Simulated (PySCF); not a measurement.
$^{15}$N chemical shifts

[PySCF: geometry: GFN2-xTB; PBE0/pcSseg-1 with gauge-including orbitals; rapidly exchanging positions averaged; no solvent; non-relativistic; one computed conformer]

Shieldings were converted by a linear fit to measured shifts: $^{15}$N: δ = -148.07 − 0.921σ (rms 6.3 ppm, 71 shifts vs CH3NO2, solution or neat liquid). Occasional misses reach two or three times the rms, and more in compound classes unlike the fitted ones.

Q: Give the $^{15}$N shifts of `C=Nc1cccc2cccnc12`, `CCN([SiH3])N1CCCC1`, `c1ccc(-c2ccccn2)nc1`, `CCc1csc2cc[nH]c12`, `C[Si](C)(C)N1CCCN1`, `C[SiH](C)NN1CCCC1`, `CCN([SiH3])/N=C\C(C)C`, `CC(C)N1NCC[C@H]1[SiH3]`.

A: 
```json
{"compound": "[CH2:1]=[N:2][c:3]1[cH:4][cH:5][cH:6][c:7]2[cH:8][cH:9][cH:10][n:11][c:12]12", "environment": "N2: imine nitrogen", "δ (ppm)": "-42.5"}
{"compound": "[CH2:1]=[N:2][c:3]1[cH:4][cH:5][cH:6][c:7]2[cH:8][cH:9][cH:10][n:11][c:12]12", "environment": "N11: pyridine-type ring nitrogen", "δ (ppm)": "-76.1"}
{"compound": "[CH3:1][CH2:2][N:3]([SiH3:4])[N:5]1[CH2:6][CH2:7][CH2:8][CH2:9]1", "environment": "N3: nitrogen bonded to O or N", "δ (ppm)": "-307.7"}
{"compound": "[CH3:1][CH2:2][N:3]([SiH3:4])[N:5]1[CH2:6][CH2:7][CH2:8][CH2:9]1", "environment": "N5: nitrogen bonded to O or N", "δ (ppm)": "-307.9"}
{"compound": "c1ccc(-c2ccccn2)nc1", "environment": "pyridine-type ring nitrogen (×2)", "δ (ppm)": "-78.1"}
{"compound": "CCc1csc2cc[nH]c12", "environment": "pyrrole-type ring nitrogen", "δ (ppm)": "-258.3"}
{"compound": "[CH3:1][Si:2]([CH3:3])([CH3:4])[N:5]1[CH2:6][CH2:7][CH2:8][NH:9]1", "environment": "N9: nitrogen bonded to O or N", "δ (ppm)": "-290.7"}
{"compound": "[CH3:1][Si:2]([CH3:3])([CH3:4])[N:5]1[CH2:6][CH2:7][CH2:8][NH:9]1", "environment": "N5: nitrogen bonded to O or N", "δ (ppm)": "-293.1"}
{"compound": "[CH3:1][SiH:2]([CH3:3])[NH:4][N:5]1[CH2:6][CH2:7][CH2:8][CH2:9]1", "environment": "N5: nitrogen bonded to O or N", "δ (ppm)": "-299.1"}
{"compound": "[CH3:1][SiH:2]([CH3:3])[NH:4][N:5]1[CH2:6][CH2:7][CH2:8][CH2:9]1", "environment": "N4: nitrogen bonded to O or N", "δ (ppm)": "-299.3"}
{"compound": "[CH3:1][CH2:2][N:3]([SiH3:4])/[N:5]=[CH:6]\\[CH:7]([CH3:8])[CH3:9]", "environment": "N5: imine nitrogen", "δ (ppm)": "-42.5"}
{"compound": "[CH3:1][CH2:2][N:3]([SiH3:4])/[N:5]=[CH:6]\\[CH:7]([CH3:8])[CH3:9]", "environment": "N3: nitrogen bonded to O or N", "δ (ppm)": "-280.6"}
{"compound": "[CH3:1][CH:2]([CH3:3])[N:4]1[NH:5][CH2:6][CH2:7][C@H:8]1[SiH3:9]", "environment": "N4: nitrogen bonded to O or N", "δ (ppm)": "-282.2"}
{"compound": "[CH3:1][CH:2]([CH3:3])[N:4]1[NH:5][CH2:6][CH2:7][C@H:8]1[SiH3:9]", "environment": "N5: nitrogen bonded to O or N", "δ (ppm)": "-297.9"}
```

Run times: 8 timed runs behind this (PBE0/pcSseg-1 NMR shielding; inputs of 19 to 25 atoms) took 66 s to 2.5 min of wall time each (median 95 s), on one thread of various Arm Neoverse and Intel Xeon processors (where recorded). Some hosts were shared, so the times are rough.
